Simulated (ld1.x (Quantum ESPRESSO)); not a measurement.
**Po (Z = 84), TM: configuration errors across variants**

ld1.x (Quantum ESPRESSO) 7.5 input, shortened:

```
&input
   title='Po', zed=84., rel=1, dft='REVPBE', iswitch=3,
   config='[Xe] 4f14 5d10 6s2 6p3'
 /
 &inputp
   pseudotype=2, tm=.true., lloc=0,
   nlcc=.false.
 /
2
6P  2  1   3.00   0.00  2.45  2.45  0.0
6S  1  0   2.00   0.00  1.55  1.55  0.0
 &test
   configts(1)='6s2 6p3'
 /
```

All-electron excitation energies from the reference (eV): (1) 6s2 6p4 -9.150; (2) 6s2 6p2 16.918; (3) 6s2 6p1 42.317; (4) 6s0 6p6 14.036; (5) 6s1 6p4 12.147; (6) 6s2 6p0 76.766; (7) 6s2 6p4.3 -10.519.

4 further variants failed, have other tests or another functional or relativity, and are left out.

A true bound ghost makes a file unfit for plane-wave use even where its test errors are small: the radial tests pick states by their node count and pass the ghost by.

Errors AE − PS in meV (a dash: test not solved or not reliable):

```tsv
change	(1)	(2)	(3)	(4)	(5)	(6)	(7)	bound ghosts
base	+1.5	-16	-50	+77	+12	-32	+1.5	d
wave 6p (bound): rc 2.45 bohr becomes 6p (bound): rc 1.70 bohr	+2.1	-15	-49	+254	+47	-37	+2.4	p, d
core correction a·sin(br)/r model core inside 1.10 bohr	-0.2	-24	-116	-116	-36	-346	-1.1	d
```

(1) Give the same row for: all radii scaled by about 1.27 (s 1.98, p 3.12 bohr).

Results:

(1) +0.6, -22, -93, +78, +23, -199, +0.6; bound ghosts: d.

Run times: 4 timed runs behind this took 1.9 to 2 s of wall time each, on one thread (processor not recorded).
